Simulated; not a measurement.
Geometry (Å), basis def2-TZVPD:
```xyz
4

Si     0.84825    -0.59641     0.04508
Cl    -0.79182     0.65985    -0.04807
H      0.77772    -1.36293     1.31431
H      0.80778    -1.50480    -1.12824
```

Output of a run of the program:

```
WARN dft: RAYON_NUM_THREADS=1 ignored (pool sized by the plan → 1); use --threads N
Functional definition: BHLYP
integrals: 0.03 GiB planned
743 factors; their error is unknown
mean field: 0.31 GiB planned
mean field evaluation 1: about -20432.8537 eV, gradient 2.0e1 eV
mean field evaluation 2: about -20433.4817 eV, gradient 1.7e1 eV
mean field evaluation 4: about -20434.1406 eV, gradient 3.3e-1 eV
mean field evaluation 8: about -20434.2165 eV, gradient 1.3e-1 eV
mean field evaluation 16: about -20434.2165 eV, gradient 2.4e-5 eV
mean field -20434.21648842 eV, -750.9436051399 hartree, gradient 2.4e-5 eV, S^2 0.000000; 0 other end points of the search recorded, 0 dependent functions left out
reference -20434.21663966 eV, -750.9436106979 hartree; 17, 17 occupied and 90, 90 virtual orbitals, 743 factors
Total energy: -20434.21663966 eV, -750.9436106979 hartree
```

**Question.** Write an input that produces this run.

**Answer.** One answer among several that fit: 
Input:
```yaml
crystal:
  periodic: [false, false, false]
  atoms:
    - {symbol: Si, position_ang: [0.84824678, -0.59641019, 0.04507869]}
    - {symbol: Cl, position_ang: [-0.79182118, 0.65985134, -0.04806900]}
    - {symbol: H, position_ang: [0.77772322, -1.36293283, 1.31430731]}
    - {symbol: H, position_ang: [0.80778190, -1.50479739, -1.12823590]}
basis:
  gaussian:
    orbitals: def2-TZVPD
hamiltonian:
  xc: {name: BHLYP}
total_charge: -1
```
